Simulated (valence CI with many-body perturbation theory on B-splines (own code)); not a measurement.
The numbers below are computed, except where a source is named.
**Level structure of Bk¹⁵⁺**

Level of theory: configuration interaction combined with many-body perturbation theory (CI+MBPT): four valence electrons over a frozen Dirac-Fock core [Xe] 4f14 5d10, radial functions for each j: 8 s, 8 p, 9 d, 9 f, 6 g, 3 h, 2 i, with the one-electron correlation potential Σ1, the two-electron term Σ2, the three-electron term Σ3, Breit, model QED; selected CI, second order for the rest (own B-spline code, finite nucleus).

No measured spectrum was set against this ion. As an estimate, terms of the open shell hold to a few per cent of their energy, and close levels can change places; configurations with another count of f electrons can be misplaced by thousands of cm⁻¹. Core correlation moves these levels by up to 31000 cm⁻¹, and in measured spectra 5 to 20 % of such shifts remained as error; rates that hang on mixing are uncertain with them.

Levels 1 to 45 of 70, with energies above the lowest level, (6s^2 6p1/2^2) J=0. "Leading %" is the weight of the configuration and term that name the level; weights of strongly mixed levels are sums over their largest components and can fall short. In the jj column 3d3/2^4 stands for four electrons in 3d with j = 3/2.

| No. | Configuration | Term | J | E (cm⁻¹) | Leading % | Second component | Leading jj |
| --- | --- | --- | --- | --- | --- | --- | --- |
| 1 | 6s²6p² | ³P | 0 | 0.0 | 69 | 28 % 6s²6p² ¹S | 6s^2 6p1/2^2 (97 %) |
| 2 | 5f6s²6p | ³G | 3 | 20177 | 71 | 20 % 5f6s²6p ¹F | 5f5/2 6s^2 6p1/2 (99 %) |
| 3 | 5f6s²6p | ³F | 2 | 27888 | 48 | 28 % 5f6s²6p ¹D | 5f5/2 6s^2 6p1/2 (95 %) |
| 4 | 5f6s²6p | ³D | 3 | 42383 | 49 | 32 % 5f6s²6p ³F | 5f7/2 6s^2 6p1/2 (98 %) |
| 5 | 5f6s²6p | ³G | 4 | 43582 | 38 | 26 % 5f6s²6p ¹G | 5f7/2 6s^2 6p1/2 (89 %) |
| 6 | 5f²6s² | ³H | 4 | 58212 | 86 | 8 % 5f²6s² ¹G | 5f5/2^2 6s^2 (89 %) |
| 7 | 5f²6s² | ³F | 2 | 67674 | 80 | 14 % 5f²6s² ¹D | 5f5/2^2 6s^2 (85 %) |
| 8 | 5f²6s² | ³H | 5 | 73691 | 99 |  | 5f5/2 5f7/2 6s^2 (99 %) |
| 9 | 5f²6s² | ³F | 3 | 79902 | 98 |  | 5f5/2 5f7/2 6s^2 (98 %) |
| 10 | 5f²6s² | ³F | 4 | 81374 | 44 | 41 % 5f²6s² ¹G | 5f5/2 5f7/2 6s^2 (91 %) |
| 11 | 5f²6s² | ³H | 6 | 86362 | 85 | 14 % 5f²6s² ¹I | 5f7/2^2 6s^2 (51 %) |
| 12 | 5f²6s² | ³P | 0 | 93151 | 88 | 9 % 5f²6s² ¹S | 5f5/2^2 6s^2 (82 %) |
| 13 | 5f²6s² | ¹D | 2 | 93500 | 45 | 39 % 5f²6s² ³P | 5f5/2 5f7/2 6s^2 (83 %) |
| 14 | 5f²6s² | ³F | 4 | 97867 | 53 | 43 % 5f²6s² ¹G | 5f7/2^2 6s^2 (98 %) |
| 15 | 5f²6s² | ³P | 1 | 100050 | 98 |  | 5f5/2 5f7/2 6s^2 (98 %) |
| 16 | 5f²6s² | ¹I | 6 | 104250 | 85 | 14 % 5f²6s² ³H | 5f5/2 5f7/2 6s^2 (51 %) |
| 17 | 5f²6s² | ³P | 2 | 113990 | 59 | 37 % 5f²6s² ¹D | 5f7/2^2 6s^2 (92 %) |
| 18 | 5f²6s² | ¹S | 0 | 147830 | 88 | 10 % 5f²6s² ³P | 5f7/2^2 6s^2 (83 %) |
| 19 | 6s²6p² | ³P | 1 | 184740 | 98 |  | 6s^2 6p1/2 6p3/2 (98 %) |
| 20 | 6s²6p² | ¹D | 2 | 192410 | 57 | 32 % 6s²6p² ³P | 6s^2 6p1/2 6p3/2 (90 %) |
| 21 | 5f6s²6p | ³F | 3 | 210440 | 42 | 30 % 5f6s²6p ¹F | 5f5/2 6s^2 6p3/2 (97 %) |
| 22 | 5f6s²6p | ³D | 2 | 219870 | 48 | 39 % 5f6s²6p ³F | 5f5/2 6s^2 6p3/2 (93 %) |
| 23 | 5f6s²6p | ³G | 4 | 220140 | 55 | 30 % 5f6s²6p ³F | 5f5/2 6s^2 6p3/2 (79 %) |
| 24 | 5f6s²6p | ³D | 1 | 225040 | 99 |  | 5f5/2 6s^2 6p3/2 (99 %) |
| 25 | 5f6s²6p | ³D | 3 | 233220 | 47 | 32 % 5f6s²6p ¹F | 5f7/2 6s^2 6p3/2 (97 %) |
| 26 | 5f6s²6p | ³G | 5 | 234590 | 99 |  | 5f7/2 6s^2 6p3/2 (99 %) |
| 27 | 5f6s²6p | ¹G | 4 | 237170 | 56 | 41 % 5f6s²6p ³F | 5f7/2 6s^2 6p3/2 (79 %) |
| 28 | 5f6s6p² | ⁵G° | 2 | 241100 | 36 | 34 % 5f6s6p² ³F° | 5f5/2 6s 6p1/2^2 (85 %) |
| 29 | 5f6s6p² | ³F° | 3 | 246100 | 27 | 19 % 5f6s6p² ⁵G° | 5f5/2 6s 6p1/2^2 (84 %) |
| 30 | 5f²6s6p | ⁵I° | 4 | 249940 | 60 | 21 % 5f²6s6p ³H° | 5f5/2^2 6s 6p1/2 (94 %) |
| 31 | 5f6s²6p | ¹D | 2 | 251160 | 60 | 30 % 5f6s²6p ³D | 5f7/2 6s^2 6p3/2 (94 %) |
| 32 | 5f²6s6p | ⁵G° | 2 | 262710 | 52 | 15 % 5f²6s6p ³F° | 5f5/2^2 6s 6p1/2 (75 %) |
| 33 | 5f6s6p² | ³F° | 4 | 262950 | 23 | 18 % 5f6s6p² ⁵D° | 5f7/2 6s 6p1/2^2 (80 %) |
| 34 | 5f²6s6p | ⁵I° | 5 | 263910 | 52 | 14 % 5f²6s6p ⁵H° | 5f5/2^2 6s 6p1/2 (62 %) |
| 35 | 5f²6s6p | ⁵H° | 3 | 270170 | 22 | 16 % 5f²6s6p ³G° | 5f5/2^2 6s 6p1/2 (61 %) |
| 36 | 5f²6s6p | ⁵G° | 3 | 272450 | 48 | 19 % 5f²6s6p ⁵F° | 5f5/2 5f7/2 6s 6p1/2 (72 %) |
| 37 | 5f²6s6p | ³G° | 4 | 274820 | 29 | 27 % 5f²6s6p ⁵H° | 5f5/2 5f7/2 6s 6p1/2 (54 %) |
| 38 | 5f²6s6p | ⁵H° | 3 | 275450 | 22 | 16 % 5f²6s6p ³G° | 5f7/2 6s 6p1/2^2 (47 %) |
| 39 | 5f²6s6p | ³G° | 5 | 275570 | 20 | 18 % 5f²6s6p ⁵G° | 5f5/2 5f7/2 6s 6p1/2 (70 %) |
| 40 | 5f²6s6p | ⁵F° | 1 | 276090 | 41 | 41 % 5f²6s6p ³D° | 5f5/2^2 6s 6p1/2 (75 %) |
| 41 | 5f²6s6p | ⁵G° | 4 | 277660 | 20 | 13 % 5f²6s6p ⁵F° | 5f5/2 5f7/2 6s 6p1/2 (55 %) |
| 42 | 5f²6s6p | ³D° | 2 | 277860 | 26 | 18 % 5f²6s6p ⁵F° | 5f5/2^2 6s 6p1/2 (76 %) |
| 43 | 5f²6s6p | ⁵I° | 6 | 280660 | 38 | 30 % 5f²6s6p ⁵H° | 5f5/2 5f7/2 6s 6p1/2 (75 %) |
| 44 | 5f²6s6p | ³D° | 3 | 283770 | 21 | 19 % 5f²6s6p ⁵D° | 5f5/2^2 6s 6p1/2 (52 %) |
| 45 | 5f²6s6p | ³D° | 2 | 287830 | 21 | 13 % 5f²6s6p ⁵P° | 5f5/2 5f7/2 6s 6p1/2 (78 %) |

Where two levels of one J and parity lie close, their mixing, g and order are uncertain.

The ionisation energy to 6s²6p ²P°1/2 of the next ion comes out as 276 eV (NIST: 279 ± 14 eV (theoretical)). All 70 levels together are meant to be complete up to 315470 cm⁻¹.

The run behind this took 15 min (wall time) on one thread of Arm Neoverse N1. The host was shared with other jobs.
